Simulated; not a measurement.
Starting geometry of a relaxation: SiCF4, start arrangement: two monomers face to face.

```xyz
6

Si     0.0000     0.0000    -1.4350
C      0.0000     0.0000     1.4350
F      1.6800     0.0000    -1.4350
F     -1.6800     0.0000    -1.4350
F      0.0000     1.3300     1.4350
F      0.0000    -1.3300     1.4350
```
Charge 0, spin multiplicity 1.

Question: Does this structure survive relaxation with PBE-D3(BJ)/def2-TZVP, restricted, and what comes out?

Answer: After 24 energy evaluations the energy has fallen by 156.6 kcal/mol and the intended bonds are there. The end point (Cs): first-order saddle, 96i cm⁻¹. The lowest imaginary mode moves mainly F3, Si1.
Displaced along the imaginary mode, the structure relaxes by a further 23.6 kcal/mol and now the atoms rearrange to a network that is three-dimensional, 5 bonds (1 C with 3 neighbours, 4 F with 1 neighbour, 1 Si with 3 neighbours), SMILES FC(F)=[Si](F)F. Newly counted as bonds: Si1–C2 (2.62 → 1.89 Å). The end point (Cs): minimum.

Final geometry:
```xyz
6

Si     0.2772    -0.3476    -0.8978
C     -0.0864     0.1608     0.8869
F      0.8259     0.9552    -1.6759
F     -1.1263    -0.7389    -1.5912
F      0.8683     0.7429     1.6033
F     -0.7587    -0.6702     1.6746
```

Another start of this set ends 8.59 kcal/mol lower at this level (F[C][Si](F)(F)F; Cs). Bonds are judged by distance (1.2 times the sum of covalent radii, 1.32 for bridging hydrogen, 1.5 where pieces are held stiffly; atoms across a flat four-ring of two O, N, S or halogen bridges, and doubly bridged s-block atoms, are not joined).
